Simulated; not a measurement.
Initial-state core-level shifts of the seaborgium ion Sg3+ when its valence configuration changes from [Rn] 5f14 6d3. Method: scalar-relativistic Kohn-Sham, BLYP, spin-polarised, spherical densities, point nucleus; open shells are filled with parallel spins first (spin-orbit coupling, left out, can overturn this in heavy ions); computed with a radial shooting solver on a logarithmic mesh with Libxc functionals. Shifts are changes of the shell-averaged eigenvalues in eV (positive: less bound).

[
 {"valence": "5f13 6d3 7s1", "1s": "-9.469", "3d": "-10.459", "4f": "-10.322", "6s": "-6.656"},
 {"valence": "5f14 6d1 7s2", "1s": "-4.354", "3d": "-4.510", "4f": "-4.446", "6s": "-4.400"},
 {"valence": "5f12 6d3 7s1 7p1", "1s": "-21.262", "3d": "-23.305", "4f": "-22.986", "6s": "-15.219"},
 {"valence": "5f13 6d4", "1s": "-7.255", "3d": "-8.163", "4f": "-8.060", "6s": "-4.437"},
 {"valence": "5f11.5 6d3 7s1.5 7p1", "1s": "-26.432", "3d": "-29.039", "4f": "-28.608", "6s": "-18.676"},
 {"valence": "5f13 6d3 7p1", "1s": "-11.389", "3d": "-12.354", "4f": "-12.220", "6s": "-8.512"},
 {"valence": "5f12 6d3 7s2", "1s": "-19.485", "3d": "-21.543", "4f": "-21.221", "6s": "-13.513"},
 {"valence": "5f14 6d2 7s1", "1s": "-2.099", "3d": "-2.178", "4f": "-2.148", "6s": "-2.136"},
 {"valence": "5f13 6d1 7s2 7p1", "1s": "-16.141", "3d": "-17.272", "4f": "-17.052", "6s": "-13.180"}
]

Run times: 10 timed runs behind this needed 0.45 to 0.67 s of wall time each (median 0.56 s), on one thread (processor not recorded).
